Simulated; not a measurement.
Consider the redistribution: `[AlH2][O][SiH2]Br` + `CC[SiH3]` → `[SiH3]C[SiH2]Br` + `C[O][AlH2]`.

Isolated molecules relaxed with PBE0-D4/def2-TZVP; ΔE leaves out vibrations. CBS: MP2 limit from def2 TZ/QZ plus the TZ coupled-cluster correction, frozen cores. Functionals use def2-TZVPP. B3LYP here is the variant with VWN-RPA as its local correlation; programs differ in this. For Br outer-core shells are correlated without core-valence functions, which leaves a few kJ/mol of doubt a bond. Scalar relativity is left out up to krypton. Each species was taken in one conformer, which may not be the lowest.

`[AlH2][O][SiH2]Br`:

Cartesian coordinates in Å:
```
Al -0.571 -1.796 -0.072
O -0.337 -0.123 0.025
Si 0.225 1.382 0.076
Br 2.442 1.362 -0.140
H -0.542 -2.615 1.275
H -0.841 -2.412 -1.498
H -0.071 2.016 1.380
H -0.305 2.186 -1.048
```

`CC[SiH3]`:

Cartesian coordinates in Å:
```
C 0.585 -0.625 1.134
C 0.670 0.190 -0.153
Si -0.995 0.466 -0.972
H 1.570 -0.768 1.586
H 0.161 -1.616 0.950
H -0.049 -0.134 1.876
H 1.328 -0.303 -0.877
H 1.119 1.170 0.044
H -1.913 1.192 -0.050
H -1.626 -0.838 -1.317
H -0.852 1.266 -2.220
```

`[SiH3]C[SiH2]Br`:

Cartesian coordinates in Å:
```
Si 0.582 -1.087 -1.107
C -0.679 -0.274 0.022
Si -0.020 1.176 0.976
Br -1.615 2.046 2.267
H 1.738 -1.579 -0.313
H -0.029 -2.235 -1.827
H 1.080 -0.105 -2.107
H -1.531 0.059 -0.579
H -1.053 -1.020 0.731
H 1.090 0.768 1.871
H 0.438 2.252 0.066
```

`C[O][AlH2]`:

Z-matrix (Å, degrees):
```
C
O 1 1.397
H 1 1.098 2 112.6
H 1 1.095 2 110.1 3 120.6
H 1 1.095 2 110.1 3 -120.6
Al 2 1.686 1 134.1 3 0.5
H 6 1.585 2 118.7 1 -0.0
H 6 1.577 2 116.3 1 -180.0
```

```
             level  ΔE (kcal/mol)  difference from CCSD(T)/CBS
            PBE-D4           34.6                         -4.4
         r2SCAN-D4           37.6                         -1.4
           PBE0-D4           36.4                         -2.6
          B3LYP-D4           37.9                         -1.1
           ωB97X-V           37.4                         -1.6
           ωB97M-V           37.8                         -1.2
            B2PLYP           38.9                         -0.1
               PBE           34.7                         -4.3
            r2SCAN           37.7                         -1.3
              PBE0           36.5                         -2.5
             B3LYP           38.1                         -0.9
     HF/def2-TZVPP           42.0                          3.0
    MP2/def2-TZVPP           39.6                          0.6
SCS-MP2/def2-TZVPP           39.7                          0.7
   CCSD/def2-TZVPP           39.2                          0.2
CCSD(T)/def2-TZVPP           38.5                         -0.5
     HF/def2-QZVPP           42.4                          3.4
    MP2/def2-QZVPP           40.0                          1.0
SCS-MP2/def2-QZVPP           40.1                          1.1
      HF/CBS(def2)           42.4                          3.4
     MP2/CBS(def2)           40.1                          1.1
    CCSD/CBS(def2)           39.7                          0.7
       CCSD(T)/CBS           39.0                            0
```

Largest T1 diagnostic among the species: 0.012.

From PBE to PBE0 (25 % exact exchange), in def2-TZVPP and without D4, ΔE moves by +1.8 kcal/mol. In def2-TZVPP, CCSD(T) changes the Hartree–Fock value by −3.5 kcal/mol (the triples alone add −0.7 kcal/mol) and MP2 changes it by −2.4 kcal/mol.

CCSD(T)/CBS has its own doubt, a few kJ/mol and more with outer-core shells, so smaller differences from it don't rank the levels.

Wall-clock times of runs on species here (8 to 11 atoms): PBE-D4/def2-TZVPP single point (4 runs), 0.85 to 3.1 s each; r2SCAN-D4/def2-TZVPP single point (4 runs), 1.6 to 6 s each; B97M-V/def2-TZVPP single point (2 runs), 3.3 to 8 s each; wB97M-V/def2-TZVPP single point (4 runs), 3.4 to 15 s each; MP2/def2-QZVPP single point (4 runs), 4.7 to 30 s each; PBE0-D4/def2-TZVP vibrational analysis (2 runs), 27 s to 1.7 min each. They ran on 2 to 4 threads of various Arm Neoverse and Intel Xeon processors (where recorded). Some hosts were shared, so the times are rough. The program was a development build.
